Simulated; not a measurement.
Geometry optimisation, RKS r2SCANh-D4/def2-SVP.

The input (input.yaml):

```yaml
crystal:
  periodic: [false, false, false]
  atoms:
    - { symbol: B, position_ang: [-0.7714, 2.0297, 1.4588] }
    - { symbol: Si, position_ang: [-1.2447, 0.9744, -0.0964] }
    - { symbol: Al, position_ang: [0.5918, -0.3615, -0.6402] }
    - { symbol: C, position_ang: [0.5367, -2.3354, -0.5977] }
    - { symbol: O, position_ang: [2.2303, 0.4148, -1.0621] }
    - { symbol: H, position_ang: [0.2445, 2.0148, 1.9517] }
    - { symbol: H, position_ang: [-1.6004, 2.8236, 1.8811] }
    - { symbol: H, position_ang: [-2.3514, 0.1309, 0.2079] }
    - { symbol: H, position_ang: [-1.5634, 1.859, -1.1968] }
    - { symbol: H, position_ang: [1.29302, -2.73233, 0.0553] }
    - { symbol: H, position_ang: [-0.45106, -2.72938, -0.41589] }
    - { symbol: H, position_ang: [0.81407, -2.68617, -1.67513] }
    - { symbol: H, position_ang: [2.64, 0.5458, -0.189] }
basis:
  gaussian: { orbitals: def2-SVP }
hamiltonian:
  xc: r2scanh
  dispersion: d4
relax:
  f_tol: 0.015
  max_steps: 40
output:
  orbitals: {}
```

Command:

```bash
$ dft run input.yaml --threads 2 --pin off --max-ram 3072MiB --backend cpu --events-out ev --progress --plain --runs-dir out
```

**Question.** Where does it end, and by what steps?

**Answer.** The run ended unconverged. After 39 steps the energy has fallen by 1.421 eV; H7 moved furthest, 1.87 Å. Joined: B1–Al3.

```
step  energy less start (eV)  largest force component (eV/Å)  accepted
   0                  0.0000                           2.592       yes
   2                 -0.6302                           0.862       yes
   4                 -0.8512                           0.524       yes
   6                 -0.9155                           0.707       yes
   8                 -0.9252                           0.316       yes
  10                 -0.9432                           0.422       yes
  12                 -1.0281                           0.184       yes
  14                 -1.0790                           0.479       yes
  16                 -1.1272                           0.198       yes
  18                 -1.1398                           0.396       yes
  20                 -1.1589                           0.070       yes
  22                 -1.1720                           0.200       yes
  24                 -1.1822                           0.162       yes
  26                 -1.1829                           0.375        no
  28                 -1.2006                           0.072       yes
  30                 -1.2377                           0.319       yes
  32                 -1.3395                           0.495       yes
  34                 -1.3892                           0.471       yes
  36                 -1.4160                           0.104       yes
  38                 -1.4204                           0.040       yes
  39                 -1.4212                           0.073       yes
```

```xyz
13
Properties=species:S:1:pos:R:3
B -0.468 1.302 1.099
Si -1.824 1.010 -0.143
Al 0.697 -0.030 -0.198
C 0.516 -1.960 -0.253
O 2.184 0.645 -0.689
H 0.030 0.362 1.727
H 0.070 2.376 1.179
H -2.472 -0.298 -0.449
H -2.271 2.059 -1.101
H 1.316 -2.432 0.344
H -0.449 -2.322 0.137
H 0.626 -2.340 -1.283
H 2.412 1.576 -0.687
```

Run time: 92 s on 2 threads of AMD EPYC 9R45 96-Core Processor (Zen 5) (shared host), peak memory 0.33 GiB.
